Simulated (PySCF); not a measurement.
A side-by-side comparison of computed properties.

First species: CH8Cl2Si4.
Z-matrix (Å and degrees, GFN2-xTB geometry), rows numbered from 1:
```
C 
Si  1  1.9065
Si  2  2.3841  1  110.11
Cl  3  2.0539  2  112.34  1  -142.35
Si  3  2.3728  2   90.68  1   103.75
Si  5  2.3729  3   89.13  2     7.23
Cl  6  2.0541  2  112.51  1   142.14
H   1  1.0861  2  110.60  3   -47.20
H   1  1.0855  2  111.78  3    72.58
H   1  1.0855  2  111.78  3  -166.96
H   2  1.4753  1  105.21  3  -132.02
H   3  1.4694  2  120.51  1   -22.24
H   5  1.4672  3  119.21  2   130.86
H   5  1.4703  3  112.98  2  -107.45
H   6  1.4691  2  120.47  1    21.98
```

Second species: CH₁₁NSi₅.
SMILES with atom numbers: `[N:1]#[C:2][SiH2:3][Si@@H:4]([SiH3:5])[SiH2:6][SiH3:7]` (hydrogens: H8, H9 on Si3; H10 on Si4; H11, H12, H13 on Si5; H14, H15 on Si6; H16, H17, H18 on Si7)

Cartesian coordinates in Å at the GFN2-xTB level; atoms count from 1:
```xyz
18
CH11NSi5 angstrom
N     -3.7238    1.9278    2.1012
C     -2.6977    1.9802    1.5922
Si    -1.0291    1.9713    0.7565
Si    -0.4331   -0.2349    0.2732
Si    -2.2566   -1.5325   -0.3791
Si     1.4177   -0.3070   -1.1593
Si     3.5205   -0.6124   -0.2430
H     -1.2494    2.8205   -0.4196
H     -0.1851    2.7228    1.6921
H      0.0403   -0.7675    1.5768
H     -2.7627   -1.0606   -1.6702
H     -1.8726   -2.9350   -0.5620
H     -3.3641   -1.5018    0.5735
H      1.1528   -1.3475   -2.1667
H      1.3962    0.9375   -1.9503
H      3.4186   -0.8049    1.2064
H      4.2145   -1.7855   -0.7783
H      4.4047    0.5358   -0.4550
```

Levels: CAM-B3LYP/def2-SVPD for dipole moment, HOMO energy, LUMO energy, HOMO–LUMO gap, static isotropic polarisability and electronic spatial extent ⟨r²⟩ about the centre of nuclear charge; TDDFT CAM-B3LYP/def2-SVPD for lowest singlet excitation; TDA CAM-B3LYP/def2-SVPD for lowest triplet excitation (Tamm–Dancoff); GFN2-xTB for rotational constant A and rotational constant C. Geometries: GFN2-xTB. Each structure is a single optimised conformer of the isolated species, non-relativistic unless stated; the electronic structure was computed with PySCF and density fitting.

The conformers computed, where there is a choice (atom-mapped SMILES and torsion angles):
- `[N:1]#[C:2][SiH2:3][Si@@H:4]([SiH3:5])[SiH2:6][SiH3:7]`: C2–Si3–Si4–Si5 37°, Si3–Si4–Si6–Si7 97°

Values for the first species:

| Quantity | Value |
| --- | --- |
| Dipole moment | 3.02 D |
| HOMO energy | -8.43 eV |
| LUMO energy | -1.05 eV |
| HOMO–LUMO gap | 7.38 eV |
| Lowest singlet excitation | 4.00 eV |
| Lowest triplet excitation (Tamm–Dancoff) | 3.72 eV |
| Static isotropic polarisability | 152.7 au |
| Electronic spatial extent ⟨r²⟩ about the centre of nuclear charge | 2431 bohr² |
| Rotational constant A | 0.952 GHz |
| Rotational constant C | 0.505 GHz |

Question: Estimate the same properties for the second species, and the change in each.

Answer: 
```json
{"property": "dipole moment", "first": "3.02 D", "second": "4.27 D", "second less first": "+1.25 D"}
{"property": "HOMO energy", "first": "-8.43 eV", "second": "-9.63 eV", "second less first": "-1.20 eV"}
{"property": "LUMO energy", "first": "-1.05 eV", "second": "-0.33 eV", "second less first": "+0.72 eV"}
{"property": "HOMO–LUMO gap", "first": "7.38 eV", "second": "9.30 eV", "second less first": "+1.92 eV"}
{"property": "lowest singlet excitation", "first": "4.00 eV", "second": "6.22 eV", "second less first": "+2.22 eV"}
{"property": "lowest triplet excitation (Tamm–Dancoff)", "first": "3.72 eV", "second": "5.51 eV", "second less first": "+1.79 eV"}
{"property": "static isotropic polarisability", "first": "152.7 au", "second": "164.3 au", "second less first": "+11.6 au"}
{"property": "electronic spatial extent ⟨r²⟩ about the centre of nuclear charge", "first": "2431 bohr²", "second": "2977 bohr²", "second less first": "+546 bohr²"}
{"property": "rotational constant A", "first": "0.952 GHz", "second": "1.417 GHz", "second less first": "+0.465 GHz"}
{"property": "rotational constant C", "first": "0.505 GHz", "second": "0.370 GHz", "second less first": "-0.135 GHz"}
```

On the first: The principal polarisabilities are 136.3, 157.5 and 164.4 au; their mean is the isotropic value.

On the second: The vertical singlet–triplet gap S1 − T1 is 0.71 eV (TDDFT singlet less Tamm–Dancoff triplet; S1: HOMO→LUMO, weight 0.55; T1: HOMO→LUMO, weight 0.82). The 8 singlets span 6.22 to 7.12 eV, and their oscillator strengths add up to 0.85. GFN2-xTB frequencies show an imaginary mode (34i cm⁻¹), so this geometry is no minimum at that level.

Of two timed runs behind this (TDDFT CAM-B3LYP/def2-SVPD; inputs of 15 to 18 atoms), the shorter needed 92 s of wall time and the longer 95 s, on one thread of Arm Neoverse N1 or Arm Neoverse V1. The hosts were shared, so the times are rough.
